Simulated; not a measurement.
Final energies of HfI4 in kcal/mol relative to the state "singlet", each level at its own relaxed geometry (unnamed code in def2-TZVP with def2 ECPs; open shells unrestricted; singlets unrestricted at PBE, unrestricted at r2SCAN, unrestricted at B3LYP (VWN5), unrestricted at PBE0). Multiplicity 5 is not shown (unconverged, doubtful, dissociated or too high). A few starts can't show that the lowest structure is among them.

The multiplicity alone is fixed; the levels may sit in different spatial states of the open shells.

The structure taken as zero, at PBE0/def2-TZVP with def2 ECPs:

```xyz
5

Hf     0.0000     0.0000     0.0000
I      2.0918    -0.6251    -1.5545
I      0.8431     0.4031     2.5119
I     -1.1628     2.2322    -0.9209
I     -1.7721    -2.0103    -0.0366
```
Charge 0, spin multiplicity 1.

Some of these ends are very flat (a mode under 20 cm⁻¹), so their symmetry is not resolved and earns no star.

```csv
state,ends at PBE0 as,PBE,r2SCAN,B3LYP (VWN5),PBE0
triplet,"formed I–I, centre four-coordinate with largest angles of 117° and 117°, with a short I···I contact of 3.17 Å (bonds: 4 Hf–I, 1 I–I) (C2v)",64.7,65.1,65.2,64.5
singlet,"bonds of the start, tetrahedral (Td)",0.0,0.0,0.0,0.0
```

Spin–orbit coupling is left out, which matters for heavy atoms.
